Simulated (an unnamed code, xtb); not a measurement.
One start relaxed at several levels (xtb for GFN2-xTB, else the unnamed code in def2-TZVP; the unnamed code runs restricted): SiCBr4, start arrangement: two intended bridges, folded.

```xyz
6

Si    -0.0783    -1.1157    -0.8306
C      0.7783     0.7001     1.0807
Br    -0.7921    -2.6289    -2.4233
Br     1.3840     1.9840     2.4321
Br     0.2405     1.3182    -1.2756
Br    -1.5323    -0.2579     1.0164
```
Charge 0, spin multiplicity 1.

Bonds are judged by distance (1.2 times the sum of covalent radii, 1.32 for bridging hydrogen, 1.5 where pieces are held stiffly; atoms across a flat four-ring of two O, N, S or halogen bridges, and doubly bridged s-block atoms, are not joined).

| level | first stationary point | lowering from it (kcal/mol) | final structure | point group | Br–C bonds (Å) | Br–Si bonds (Å) | C–Si bonds (Å) | lowest mode (cm⁻¹) | rough cost (core-s, shared machine) |
|---|---|---|---|---|---|---|---|---|---|
| GFN2-xTB | minimum | 0.0 | three-dimensional, 5 bonds (4 Br with 1 neighbour, 1 C with 4 neighbours, 1 Si with 2 neighbours) Br[Si]C(Br)(Br)Br | C1 | 1.972 to 2.002 | 2.229 | 1.979 | 29 | - |
| PBE-D3(BJ) | minimum | 0.0 | [?] | C1 | [?] | [?] | [?] | 52 | 600 |

Problem. Estimate the withheld PBE-D3(BJ) entries.

Solution. 
- PBE-D3(BJ), final structure: three-dimensional, 6 bonds (3 Br with 1 neighbour, 1 Br with 2 neighbours, 1 C with 4 neighbours, 1 Si with 3 neighbours)
- PBE-D3(BJ), Br–C bonds (Å): 1.912 to 2.131
- PBE-D3(BJ), Br–Si bonds (Å): 2.279 to 2.597
- PBE-D3(BJ), C–Si bonds (Å): 1.960

GFN2-xTB: Another start of this set ends 17.1 kcal/mol lower at this level (BrC(Br)=[Si](Br)Br; Cs).
PBE-D3(BJ): Another start of this set ends 17.6 kcal/mol lower at this level (BrC(Br)=[Si](Br)Br; Cs).
